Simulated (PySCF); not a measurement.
## Electron correlation in Ac⁷⁹⁺ (actinium, charge +79)

[Ne], closed-shell 1S. All numbers are calculated (PySCF 2.14, scalar relativity by spin-free X2C-1e, in an even-tempered Gaussian basis (18 s from 65 bohr⁻², ratio 2.2; 13 p from 84 bohr⁻², ratio 2.2; 5 d from 320 bohr⁻², ratio 2.4; 5 f from 490 bohr⁻², ratio 2.4; 4 g from 730 bohr⁻², ratio 2.4)). Frozen: nothing; 10 electrons correlated; the 8 highest virtual orbitals of each spin left out.

| level | correlation energy (mhartree) |
| --- | --- |
| CCSD | -514.18 |
| (T) | -0.04 |
| CCSD(T) | -514.22 |

Diagnostics: T1 = 1.4e-05, D1 = 0.0000, largest double amplitude 0.002.

Cost of the coupled-cluster step: 29 s of wall time on 2 threads of Neoverse-V2 (shared host), for 10 correlated electrons.

At this charge the one-electron X2C treatment keeps the bare 1/r₁₂, with no two-electron picture change or Breit term. That inflates the 1s pair energies well beyond their four-component values; and a scalar Hamiltonian misses the large spin-orbit splitting of the p shells, which matters for ns² → np² pairs.
